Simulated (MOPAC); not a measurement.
Input file for MOPAC: AM1 on AsF+, 2S+1 = 2, a spin state set in the input, which need not be the lowest, a point of a bond scan (R = 1.759 Å). Charge +1.

```
AM1 1SCF PRECISE CHARGE=1 UHF MS=0.5 THREADS=1
AsF

F      0.00000000 1     0.00000000 1     0.00000000 1
As     0.00000000 1     0.00000000 1     1.75874400 1
```

Output:

```
*******************************************************************************
 **                                                                           **
 **                              MOPAC v23.2.5                                **
 **                                                                           **
 *******************************************************************************
 ** MOPAC's Digital Object Identifier: https://doi.org/10.5281/zenodo.6511958 **
 **                                                                           **
 ** Please cite the open-source release paper for use of this MOPAC version:  **
 ** J. E. Moussa and J. J. P. Stewart (2026)                                  **
 ** MOPAC: An open-source semiempirical molecular orbital program             **
 ** J. Open Source Softw., 11(119), 8025, https://doi.org/10.21105/joss.08025 **
 *******************************************************************************

                              AM1 CALCULATION RESULTS

 *******************************************************************************
 *  AM1        - The AM1 Hamiltonian to be used
 *  UHF        - UNRESTRICTED HARTREE-FOCK CALCULATION
 *
 *
 *
 *                 CHARGE ON SYSTEM = +1
 *
 *
 *
 *  MS=        - IN MECI, MAGNETIC COMPONENT OF SPIN =  0.5
 *  PRECISE    - TIGHTER CRITERIA TO BE USED
 *  1SCF       - DO 1 SCF AND THEN STOP
 *  THREADS=1  - MULTI-THREADING NOT USED
 *  T=         - A TIME OF 172800.0 SECONDS REQUESTED
 *  DUMP=N     - RESTART FILE WRITTEN EVERY 7200.0 SECONDS REQUESTED
 *******************************************************************************
AM1 1SCF PRECISE CHARGE=1 UHF MS=0.5 THREADS=1
 AsF

   ATOM   CHEMICAL          X               Y               Z
  NUMBER   SYMBOL      (ANGSTROMS)     (ANGSTROMS)     (ANGSTROMS)

     1       F          0.00000000  *   0.00000000  *   0.00000000  *
     2      As          0.00000000  *   0.00000000  *   1.75874400  *



          CARTESIAN COORDINATES

    NO.       ATOM           X           Y           Z

     1         F          0.0000      0.0000      0.0000
     2        As          0.0000      0.0000      1.7587

  F: (AM1): M.J.S. DEWAR AND E. G. ZOEBISCH, THEOCHEM, 180, 1 (1988).
 As: (AM1): J. J. P. STEWART, J. MOL. MOD., 10, 155-164 (2004)

           Empirical Formula: F As  =     2 atoms



      MOLECULAR POINT GROUP   :   C*v


          UHF CALCULATION, NO. OF ALPHA ELECTRONS =    6
                           NO. OF BETA  ELECTRONS =    5

 -------------------------------------------------------------------------------
 AM1 1SCF PRECISE CHARGE=1 UHF MS=0.5 THREADS=1
 AsF



     1SCF WAS SPECIFIED, SO BFGS WAS NOT USED
     SCF FIELD WAS ACHIEVED


                              AM1 CALCULATION
                                                       MOPAC v23.2.5 Linux




          FINAL HEAT OF FORMATION =        201.53138 KCAL/MOL =     843.20729 KJ/MOL


          COSMO AREA              =         72.50 SQUARE ANGSTROMS
          COSMO VOLUME            =         55.82 CUBIC ANGSTROMS

          IONIZATION POTENTIAL    =         16.386508 EV
          ALPHA SOMO LUMO (EV)    =        -16.387 -9.051
          BETA  SOMO LUMO (EV)    =        -18.982 -8.922
          NO. OF ALPHA ELECTRONS  =          6
          NO. OF BETA  ELECTRONS  =          5
          MOLECULAR WEIGHT        =         93.9200         POINT GROUP:  C*v

          MOLECULAR DIMENSIONS (Angstroms)

            Atom       Atom       Distance
           As     2    F     1     1.75874
           As     2    F     1     0.00000
            F     1   As     2     0.00000


          SCF CALCULATIONS        =          1





   ATOM   CHEMICAL          X               Y               Z
  NUMBER   SYMBOL      (ANGSTROMS)     (ANGSTROMS)     (ANGSTROMS)

     1       F          0.00000000  *   0.00000000  *   0.00000000  *
     2      As          0.00000000  *   0.00000000  *   1.75874400  *

                             CARTESIAN COORDINATES

   1    F        0.000000000     0.000000000     0.000000000
   2   As        0.000000000     0.000000000     1.758744000


           Empirical Formula: F As  =     2 atoms



      MOLECULAR POINT GROUP   :   C*v


          ALPHA EIGENVALUES
 -54.47302 -24.47799 -22.33907 -21.58475 -19.36164 -16.38651  -9.05107  -5.97596


           BETA EIGENVALUES
 -54.04673 -24.18949 -21.49682 -21.30261 -18.98153  -8.92224  -8.67117  -5.78096


              NET ATOMIC CHARGES AND DIPOLE CONTRIBUTIONS

  ATOM NO.   TYPE          CHARGE      No. of ELECS.   s-Pop       p-Pop
    1          F          -0.240525        7.2405     1.91444     5.32608
    2         As           1.240525        3.7595     1.92450     1.83498
 DIPOLE           X         Y         Z       TOTAL
 POINT-CHG.     0.000     0.000     3.741     3.741
 HYBRID        -0.000     0.000    -1.654     1.654
 SUM           -0.000     0.000     2.086     2.086


          ATOMIC ORBITAL ELECTRON POPULATIONS

     Atom    s        px        py        pz
    1  F   1.91444   1.90209   1.79914   1.62485
    2 As   1.92450   1.09791   0.20086   0.53621


                    (SZ)    =    0.500000
                    (S**2)  =    0.750172


          ATOMIC ORBITAL SPIN POPULATIONS

    Atom   Total    s     px     py     pz
         Atomic
    1  F  0.0991  0.001  0.098 -0.001  0.001
    2 As  0.9009  0.005  0.902  0.001 -0.007

 **********************
 *                    *
 * JOB ENDED NORMALLY *
 *                    *
 **********************




 == MOPAC DONE ==
```

The run finished.

Cost: very roughly 0.020 core-seconds.
